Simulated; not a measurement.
Total energies of C$_{2}$H$_{8}$AlClSi, SMILES `[AlH2][CH2][SiH2]CCl`.

```xyz
13

Al   -1.027    1.310   -2.038
C     0.020    0.007   -1.038
Si   -0.261    0.019    0.798
C     0.895   -1.162    1.712
Cl    2.596   -0.723    1.387
H    -2.438    0.898   -2.638
H    -0.468    2.781   -2.243
H    -0.202   -1.002   -1.406
H     1.086    0.207   -1.197
H    -0.049    1.380    1.362
H    -1.656   -0.403    1.119
H     0.758   -2.195    1.389
H     0.747   -1.117    2.792
```

Charge 0, multiplicity 1. The structure was optimised at the PBE0-D4/def2-TZVP level. It is one conformer, not always the lowest. Basis def2-TZVPP.

RPA on PBE orbitals: Hartree–Fock energy of these orbitals -1070.74312 Eh, correlation -1.32620 Eh (frozen core).

```json
{"functional": "LDA (SPW92)", "energy without D4 (Eh)": "-1068.71420", "D4 term (kJ/mol)": "–"}
{"functional": "PBE", "energy without D4 (Eh)": "-1072.60440", "D4 term (kJ/mol)": "-30.6"}
{"functional": "revPBE", "energy without D4 (Eh)": "-1072.97755", "D4 term (kJ/mol)": "-85.5"}
{"functional": "BLYP", "energy without D4 (Eh)": "-1073.14346", "D4 term (kJ/mol)": "-65.9"}
{"functional": "r2SCAN", "energy without D4 (Eh)": "-1073.06811", "D4 term (kJ/mol)": "-7.7"}
{"functional": "B97M-V", "energy without D4 (Eh)": "-1072.96333", "D4 term (kJ/mol)": "–"}
{"functional": "PBE0", "energy without D4 (Eh)": "-1072.71369", "D4 term (kJ/mol)": "-26.2"}
{"functional": "B3LYP", "energy without D4 (Eh)": "-1073.27236", "D4 term (kJ/mol)": "-49.4"}
{"functional": "r2SCANh", "energy without D4 (Eh)": "-1073.06122", "D4 term (kJ/mol)": "-8.3"}
{"functional": "r2SCAN0", "energy without D4 (Eh)": "-1073.05198", "D4 term (kJ/mol)": "-9.2"}
{"functional": "HSE06 (plane-wave form)", "energy without D4 (Eh)": "-1072.68776", "D4 term (kJ/mol)": "-24.6"}
{"functional": "BHLYP", "energy without D4 (Eh)": "-1073.15488", "D4 term (kJ/mol)": "-39.8"}
{"functional": "CAM-B3LYP", "energy without D4 (Eh)": "-1073.18027", "D4 term (kJ/mol)": "-26.9"}
{"functional": "LC-ωPBE", "energy without D4 (Eh)": "-1072.85900", "D4 term (kJ/mol)": "–"}
{"functional": "ωB97X-V", "energy without D4 (Eh)": "-1073.03252", "D4 term (kJ/mol)": "–"}
{"functional": "ωB97M-V", "energy without D4 (Eh)": "-1073.08949", "D4 term (kJ/mol)": "–"}
{"functional": "B2PLYP", "energy without D4 (Eh)": "-1072.75607", "D4 term (kJ/mol)": "–"}
{"functional": "PBE-QIDH", "energy without D4 (Eh)": "-1072.44865", "D4 term (kJ/mol)": "–"}
```

B3LYP takes the VWN-RPA correlation (the form of Gaussian; ORCA's B3LYP/G). HSE06 is the plane-wave form, built on full-range PBE exchange. The double hybrids freeze the cores in their second-order part.

LC-ωPBE has ω = 0.4 bohr⁻¹.

Wall-clock times of runs on this molecule (13 atoms): LC-wPBE/def2-TZVPP single point, 9 s; PBE0-D4/def2-TZVPP single point, 12 s; wB97X-V/def2-TZVPP single point, 27 s; wB97M-V/def2-TZVPP single point, 37 s; PBE0-D4/def2-TZVP relaxation, 2.6 min; PBE0-D4/def2-TZVP vibrational analysis, 8.9 min. They ran on 4 threads of AMD EPYC 7571. The hosts were shared, so the times are rough. The program was a development build.
